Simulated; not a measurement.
Minus the highest occupied eigenvalue as an estimate of the ionisation energy, Fr to Fr19+. The LB94 potential has the -1/r tail that LDA and GGA lack but no energy functional. Method: scalar-relativistic Kohn-Sham, LB94 model potential, spin-polarised, spherical densities, finite nucleus; open shells are filled with parallel spins first (spin-orbit coupling, left out, can overturn this in heavy ions); Fermi nuclear charge, rms radius 5.6951 fm; computed with a radial shooting solver on a logarithmic mesh with Libxc functionals.

| species | configuration | HOMO | -e(HOMO) (eV) | <r> (bohr) | IE, NIST (eV) | kind |
|---|---|---|---|---|---|---|
| Fr | [Rn] 7s1 | 7s up | 4.908 | 4.87 | 4.073 | exp. |
| Fr+ | [Rn] | 6p | 22.723 | 2.22 | 22 | semi-emp. |
| Fr2+ | [Hg] 6p5 | 6p down | 32.594 | 2.12 | 34 | semi-emp. |
| Fr3+ | [Hg] 6p4 | 6p down | 43.222 | 2.04 | 39 | theory |
| Fr4+ | [Hg] 6p3 | 6p up | 54.623 | 2.00 | 50 | theory |
| Fr5+ | [Hg] 6p2 | 6p up | 66.162 | 1.94 | 67 | theory |
| Fr6+ | [Hg] 6p1 | 6p up | 78.278 | 1.88 | 80 | theory |
| Fr7+ | [Hg] | 6s | 113.08 | 1.58 | 106 | theory |
| Fr8+ | [Xe] 4f14 5d10 6s1 | 6s up | 127.99 | 1.55 | 120 | theory |
| Fr9+ | [Xe] 4f14 5d10 | 5d | 183.02 | 1.00 | 179 | theory |
| Fr10+ | [Xe] 4f14 5d9 | 5d down | 204.86 | 0.984 | 200 | theory |
| Fr11+ | [Xe] 4f14 5d8 | 5d down | 227.30 | 0.968 | 222 | theory |
| Fr12+ | [Xe] 4f14 5d7 | 5d down | 250.34 | 0.952 | 245 | theory |
| Fr13+ | [Xe] 4f14 5d6 | 5d down | 273.99 | 0.938 | 269 | theory |
| Fr14+ | [Xe] 4f14 5d5 | 5d up | 299.98 | 0.929 | 293 | theory |
| Fr15+ | [Xe] 4f14 5d4 | 5d up | 324.49 | 0.916 | 324 | theory |
| Fr16+ | [Xe] 4f14 5d3 | 5d up | 349.50 | 0.903 | 349 | theory |
| Fr17+ | [Xe] 4f14 5d2 | 5d up | 375.02 | 0.891 | 375 | theory |
| Fr18+ | [Xe] 4f14 5d1 | 5d up | 401.08 | 0.879 | 400 | theory |
| Fr19+ | [Xe] 4f14 | 5p | 528.34 | 0.780 | 530 | theory |

Reference values: NIST Atomic Spectra Database (exp. = measured, semi-emp. = semi-empirical, theory = theoretical value adopted there). Open shells are spherical and high-spin; term and fine-structure splittings are not resolved. Spin-orbit splitting is averaged out at the scalar-relativistic level.

Cost: 20 timed runs behind this took 0.37 to 8.2 s of wall time each (median 0.39 s), on one thread (processor not recorded).
